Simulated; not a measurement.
Task: All-electron atom: Mc in [Rn] 5f14 6d10 7s1 7p3 7d1 (a chosen configuration; the ground configuration is not known). All-electron calculation, Dirac Kohn-Sham, AM05, spin-unpolarised, spherical densities, finite nucleus; open shells are shared between the two j in proportion to 2j + 1; Fermi nuclear charge, rms radius 6.1 fm (estimated from 0.836 A^(1/3) + 0.57 fm). Program: a radial shooting solver on a logarithmic mesh with Libxc functionals. Some entries of the table are withheld. Estimate them.

| orbital | occ. | eigenvalue (hartree) | r(max) (bohr) |
|---|---|---|---|
| 1s1/2 | 2 | -7561.616 | (1) |
| 2s1/2 | 2 | -1557.392 | 0.03284 |
| 2p1/2 | 2 | -1522.985 | 0.02089 |
| 2p3/2 | 4 | -1058.742 | 0.03350 |
| 3s1/2 | 2 | -420.2058 | 0.09510 |
| 3p1/2 | 2 | -402.2352 | (2) |
| 3p3/2 | 4 | -289.4680 | (3) |
| 3d3/2 | 4 | -260.1760 | 0.08315 |
| 3d5/2 | 6 | -241.5925 | 0.08899 |
| 4s1/2 | 2 | -121.9000 | 0.2109 |
| 4p1/2 | 2 | -112.8428 | 0.2047 |
| 4p3/2 | 4 | -80.41955 | 0.2490 |
| 4d3/2 | 4 | -66.09033 | 0.2349 |
| 4d5/2 | 6 | -61.01596 | 0.2461 |
| 4f5/2 | 6 | (4) | 0.2001 |
| 4f7/2 | 8 | (5) | 0.2048 |
| 5s1/2 | 2 | -32.76756 | 0.4186 |
| 5p1/2 | 2 | -28.61661 | 0.4208 |
| 5p3/2 | 4 | -19.11701 | 0.5031 |
| 5d3/2 | 4 | -13.01390 | 0.5175 |
| 5d5/2 | 6 | -11.69652 | 0.5401 |
| 6s1/2 | 2 | -6.63643 | 0.8203 |
| 6p1/2 | 2 | -5.07152 | 0.8550 |
| 5f5/2 | 6 | -4.43010 | 0.5729 |
| 5f7/2 | 8 | -4.13789 | 0.5848 |
| 6p3/2 | 4 | -2.95105 | 1.044 |
| 6d3/2 | 4 | -1.11052 | 1.215 |
| 6d5/2 | 6 | -0.92437 | 1.285 |
| 7s1/2 | 1 | -0.85432 | 1.798 |
| 7p1/2 | 1 | -0.48249 | 2.036 |
| 7p3/2 | 2 | -0.24568 | 2.691 |
| 7d3/2 | 0.4 | (6) | 5.811 |
| 7d5/2 | 0.6 | (7) | 6.752 |

Result: 
(1) 1s1/2 r(max) (bohr): 0.004896
(2) 3p1/2 r(max) (bohr): 0.08601
(3) 3p3/2 r(max) (bohr): 0.1103
(4) 4f5/2 eigenvalue (hartree): -42.23765
(5) 4f7/2 eigenvalue (hartree): -40.73087
(6) 7d3/2 eigenvalue (hartree): -0.02573
(7) 7d5/2 eigenvalue (hartree): -0.02285

Run time: the run behind this took 0.35 s of wall time on one thread (processor not recorded).
